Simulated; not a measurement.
`C[CH2][Ga]([Cl])[Cl]` + `[NH2][Cd][Br]` → `[Cl][Ga]([Cl])[Br]` + `C[CH2][Cd][NH2]`  (redistribution)

Calculated with an electronic-structure code (gas phase, PBE0-D4/def2-TZVP geometries, no zero-point term in ΔE). CBS: MP2 limit from def2 TZ/QZ plus the TZ coupled-cluster correction, frozen cores. DFT in def2-TZVPP. B3LYP here is the variant with VWN-RPA as its local correlation; programs differ in this. def2 core potentials past Kr. For Br, Cd, Ga outer-core shells are correlated without core-valence functions, which leaves a few kJ/mol of doubt a bond. Scalar relativity is left out up to krypton. Each species was taken in one conformer, which may not be the lowest.

`C[CH2][Ga]([Cl])[Cl]`:

Z-matrix (Å, degrees):
```
C
C 1 1.522
H 1 1.092 2 111.8
H 1 1.092 2 111.8 3 -120.0
H 1 1.093 2 110.8 3 120.0
Ga 2 1.956 1 114.4 3 60.0
H 2 1.094 1 111.7 3 -60.8
H 2 1.094 1 111.8 3 -179.2
Cl 6 2.140 2 123.5 1 -180.0
Cl 6 2.142 2 122.5 1 -0.0
```

`[NH2][Cd][Br]`:

Cartesian coordinates in Å:
```
N 0.859 -0.465 0.601
Cd -0.493 0.316 -0.669
Br -1.974 1.213 -2.341
H 1.124 0.205 1.316
H 0.483 -1.269 1.093
```

`[Cl][Ga]([Cl])[Br]`:

Cartesian coordinates in Å:
```
Cl -0.840 1.498 1.259
Ga -0.028 0.000 0.007
Cl -1.297 -1.514 -0.748
Br 2.165 0.017 -0.518
```

`C[CH2][Cd][NH2]`:

```xyz
11

C     0.420    1.780   -0.591
C    -0.397    1.005    0.437
Cd   -0.184   -1.093    0.345
N     0.169   -3.083    0.316
H     0.147    1.516   -1.616
H     0.270    2.861   -0.490
H     1.492    1.596   -0.488
H    -1.462    1.229    0.328
H    -0.122    1.310    1.451
H    -0.449   -3.622    0.912
H     0.116   -3.501   -0.605
```

| level | ΔE (kcal/mol) | difference from CCSD(T)/CBS |
| --- | --- | --- |
| PBE-D4 | 12.5 | -2.8 |
| r2SCAN-D4 | 13.5 | -1.8 |
| B97M-V | 14.1 | -1.2 |
| PBE0-D4 | 14.0 | -1.3 |
| BHLYP-D4 | 15.6 | 0.3 |
| revPBE | 12.6 | -2.7 |
| BLYP | 12.7 | -2.6 |
| PBE0 | 14.0 | -1.3 |
| B3LYP | 13.8 | -1.5 |
| CAM-B3LYP | 14.5 | -0.8 |
| MP2/def2-SVP | 11.8 | -3.5 |
| MP2/def2-TZVPP | 10.3 | -5.0 |
| SCS-MP2/def2-TZVPP | 11.3 | -4.0 |
| CCSD(T)/def2-TZVPP | 12.0 | -3.3 |
| MP2/CBS(def2) | 13.7 | -1.6 |
| CCSD/CBS(def2) | 16.4 | 1.1 |
| CCSD(T)/CBS | 15.3 | 0 |

Largest T1 diagnostic among the species: 0.013.

At CCSD(T), def2-SVP lies −2.9 kcal/mol from the extrapolated value and def2-TZVPP −3.3 kcal/mol. Leaving LDA and LC-ωPBE aside and taking each functional with its dispersion term where it has one, the values, not all of them listed here, spread over 3.3 kcal/mol, from revPBE-D4 to BHLYP-D4.

CCSD(T)/CBS has its own doubt, a few kJ/mol and more with outer-core shells, so smaller differences from it don't rank the levels.

Wall-clock times of runs on species here (4 to 11 atoms): revPBE-D4/def2-TZVPP single point (4 runs), 1.1 to 3.6 s each; PBE-D4/def2-TZVPP single point (4 runs), 1.4 to 4.7 s each; PBE0-D4/def2-TZVPP single point (4 runs), 1.6 to 8 s each; CCSD(T)/def2-SVP single point (4 runs), 2.1 to 11 s each; PBE0-D4/def2-TZVP relaxation (4 runs), 13 to 71 s each; CCSD(T)/def2-TZVPP single point (4 runs), 18 s to 5.1 min each. They ran on 2 to 4 threads of various Arm Neoverse and Intel Xeon processors (where recorded). Some hosts were shared, and the program was a development build.
